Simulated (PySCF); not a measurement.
## Fm⁺: excitation energy

Fm⁺ [Rn] 5f12 7s1 (high-spin determinant) → Fm⁺ [Rn] 5f13 (2F), as a difference of total energies. All numbers are calculated (PySCF 2.14, the spin-free X2C one-electron Hamiltonian (Gaussian nucleus), in cc-pVDZ-X2C (9s8p6d4f1g, 100 functions)). Correlated levels: valence: [Xe] 4f14 5d10 frozen; valence and next inner shell: [Kr] 4d10 4f14 frozen. The calculations carry no spin-orbit coupling.

```
                                method  excitation energy (eV)
                                   UHF                   3.969
                                   LDA                   0.679
                                   PBE                   0.903
                                  PBE0                   1.438
                                r2SCAN                   1.477
                         MP2 (valence)                   0.678
                     SCS-MP2 (valence)                   1.005
    MP2 (valence and next inner shell)                   0.632
SCS-MP2 (valence and next inner shell)                   1.043
```

How much does correlation contribute at MP2 (valence and next inner shell)?

0.632 − (3.969) = -3.337 eV, measured against UHF.

A first-order spin-orbit estimate (lowest level to lowest level, LS coupling) adds 0.625 eV.

One determinant can mix LS terms or lose the atom's symmetry, so its energy needn't be that of a pure term.
